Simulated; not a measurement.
All-electron atom: Se V in [Ne] 3s2 3p4 3d10 4s2 4f2 (not the ground configuration). All-electron calculation, scalar-relativistic Kohn-Sham, TASK exchange with Perdew-Wang LDA correlation, spin-polarised, spherical densities, finite nucleus; open shells are filled with parallel spins first; meta-GGA in the generalised Kohn-Sham scheme; Fermi nuclear charge, rms radius 4.14 fm. Program: a radial shooting solver on a logarithmic mesh with Libxc functionals.

Local quantities along the radius. ELF = 1/(1 + alpha^2) is the electron localisation function; alpha = (tau - tau_W)/tau_unif compares the Pauli kinetic energy density with that of the uniform gas (summed over spins). tau is taken from the large components.

r (bohr),ELF,alpha
0.001952,1.000,0.01821
0.002236,1.000,0.01838
0.002582,1.000,0.01868
0.002958,1.000,0.01910
0.003417,1.000,0.01971
0.003914,1.000,0.02046
0.004521,1.000,0.02149
0.005179,0.999,0.02273
0.005934,0.999,0.02429
0.006853,0.999,0.02639
0.007851,0.999,0.02893
0.009067,0.999,0.03241
0.01039,0.999,0.03670
0.012,0.998,0.04276
0.01374,0.997,0.05050
0.01587,0.996,0.06186
0.01819,0.994,0.07709
0.02083,0.990,0.09905
0.02406,0.982,0.1340
0.02757,0.967,0.1847
0.03184,0.932,0.2695
0.03648,0.864,0.3966
0.04212,0.731,0.6068
0.04826,0.555,0.8948
0.05574,0.386,1.262
0.06386,0.298,1.534
0.07316,0.291,1.559
0.08449,0.370,1.306
0.0968,0.508,0.9846
0.1118,0.659,0.7187
0.1281,0.753,0.5721
0.1479,0.791,0.5146
0.1695,0.767,0.5506
0.1957,0.660,0.7172
0.2242,0.476,1.049
0.2569,0.309,1.495
0.2967,0.262,1.676
0.3399,0.349,1.366
0.3925,0.525,0.9504
0.4497,0.661,0.7163
0.5194,0.723,0.6195
0.595,0.715,0.6307
0.6872,0.640,0.7497
0.7873,0.498,1.005
0.902,0.319,1.461
1.042,0.189,2.072
1.193,0.163,2.263
1.378,0.213,1.925
1.579,0.226,1.852
1.824,0.137,2.510
2.089,0.074,3.546
2.413,0.054,4.190
2.765,0.053,4.243
3.167,0.052,4.278
3.658,0.043,4.716
4.191,0.028,5.899
4.84,0.013,8.794
5.545,0.004,14.94
6.404,0.001,30.96
7.337,0.000,74.26
8.473,0.000,238.9

On this mesh the ELF has minima near r = 0.073, 0.30, 1.2 bohr, which separate the shells, and maxima near 0.15 (0.79), 0.52 (0.72), 1.6 (0.23).

Cost: the run behind this took 0.2 s on one thread of Arm Neoverse V2. The host was shared with other jobs, which can slow a run.
